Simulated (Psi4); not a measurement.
C₅H₁₁Te, charge +1, singlet, at a GFN2-xTB geometry (a state made from the parent by changing its charge) (all electrons, no relativity); R2SCAN/STO-3G (Psi4).

Input for Psi4:
```
memory 2 GB

molecule mol {
1 1
C     2.450938    0.672296    1.042455
C     1.936081    0.097018   -0.192464
Te    0.065000   -0.372975   -0.719444
C    -1.041646    0.233108    1.123779
C    -2.333564   -0.562309    1.157746
C    -1.270714    1.732188    1.109970
H     1.696895    0.861540    1.801783
H     2.979244    1.604190    0.811774
H     3.230720    0.018270    1.447685
H     2.677563   -0.121934   -0.956013
H    -0.389090   -0.066381    1.948756
H    -2.867741   -0.326690    2.077032
H    -2.982951   -0.306027    0.321669
H    -2.145593   -1.635592    1.146977
H    -1.771433    2.016030    2.034687
H    -0.339260    2.292775    1.044953
H    -1.914928    2.024693    0.282880
}

set {
  basis sto-3g
  reference rks
  scf_type pk
  puream true
  d_convergence 1e-8
  dft_radial_points 99
  dft_spherical_points 590
}

energy('r2scan')
print_variables()
```

What the program printed (banner, timings and long lists left out):

```
   => Loading Basis Set <=

    Name: STO-3G
    Role: ORBITAL
    Keyword: BASIS

         ---------------------------------------------------------
                                   SCF
               by Justin Turney, Rob Parrish, Andy Simmonett
                          and Daniel G. A. Smith
                              RKS Reference
         ---------------------------------------------------------

  ==> Geometry <==

    Molecular point group: c1
    Full point group: C1

    Geometry (in Angstrom), charge = 1, multiplicity = 1:

       Center              X                  Y                   Z               Mass
    ------------   -----------------  -----------------  -----------------  -----------------
         C            2.433543415674     0.751769261096     1.194235109682    12.000000000000
         C            1.918686415674     0.176491261096    -0.040683890318    12.000000000000
         TE           0.047605415674    -0.293501738904    -0.567663890318   129.906222748000
         C           -1.059040584326     0.312581261096     1.275559109682    12.000000000000
         C           -2.350958584326    -0.482835738904     1.309526109682    12.000000000000
         C           -1.288108584326     1.811661261096     1.261750109682    12.000000000000
         H            1.679500415674     0.941013261096     1.953563109682     1.007825032230
         H            2.961849415674     1.683663261096     0.963554109682     1.007825032230
         H            3.213325415674     0.097743261096     1.599465109682     1.007825032230
         H            2.660168415674    -0.042460738904    -0.804232890318     1.007825032230
         H           -0.406484584326     0.013092261096     2.100536109682     1.007825032230
         H           -2.885135584326    -0.247216738904     2.228812109682     1.007825032230
         H           -3.000345584326    -0.226553738904     0.473449109682     1.007825032230
         H           -2.162987584326    -1.556118738904     1.298757109682     1.007825032230
         H           -1.788827584326     2.095503261096     2.186467109682     1.007825032230
         H           -0.356654584326     2.372248261096     1.196733109682     1.007825032230
         H           -1.932322584326     2.104166261096     0.434660109682     1.007825032230

  Running in c1 symmetry.

  Rotational constants: A =      0.08075  B =      0.05158  C =      0.03622 [cm^-1]
[...]
   @RKS iter   7: -6743.90167839320566   -2.77578e-05   1.61511e-05 DIIS
   @RKS iter   8: -6743.90167933641987   -9.43214e-07   2.02684e-06 DIIS
   @RKS iter   9: -6743.90167934218061   -5.76074e-09   1.51726e-06 DIIS
   @RKS iter  10: -6743.90167935052432   -8.34370e-09   7.65099e-08 DIIS
   @RKS iter  11: -6743.90167935053978   -1.54614e-11   3.69499e-08 DIIS
   @RKS iter  12: -6743.90167935053069    9.09495e-12   2.38297e-09 DIIS
  Energy and wave function converged.

  ==> Post-Iterations <==

   Electrons on quadrature grid:
      Ntotal   =   91.9999973850 ; deviation = -2.615e-06

    Orbital Energies [Eh]
    ---------------------

    Doubly Occupied:

[...]
      46A     -0.402923

    Virtual:

[...]
    Final Occupation by Irrep:
              A
    DOCC [    46 ]
    NA   [    46 ]
    NB   [    46 ]

  @RKS Final Energy: -6743.90167935053069

   => Energetics <=

    Nuclear Repulsion Energy =            567.0766533263119982
    One-Electron Energy =              -10400.0480259164105519
    Two-Electron Energy =                3291.4265692078624852
    DFT Exchange-Correlation Energy =    -202.3568759682952134
    Empirical Dispersion Energy =           0.0000000000000000
    VV10 Nonlocal Energy =                  0.0000000000000000
    Total Energy =                      -6743.9016793505306850

Computation Completed

Properties will be evaluated at   0.000000,   0.000000,   0.000000 [a0]

Properties computed using the SCF density matrix

 Multipole Moments:

 ------------------------------------------------------------------------------------
     Multipole            Electronic (a.u.)      Nuclear  (a.u.)        Total (a.u.)
 ------------------------------------------------------------------------------------

 L = 1.  Multiply by 2.5417464519 to convert [e a0] to [Debye]
 Dipole X            :          4.2501645           -3.0570106            1.1931539
 Dipole Y            :        -13.4737160           13.9669531            0.4932371
 Dipole Z            :        -25.7619746           26.6745448            0.9125702
 Magnitude           :                                                    1.5810387

 ------------------------------------------------------------------------------------

  Variable Map:
  ----------------------------------------------------------------------------
[...]
  Array Variable Map:
  ----------------------------------------------------------------------------
[...]
[...]
```
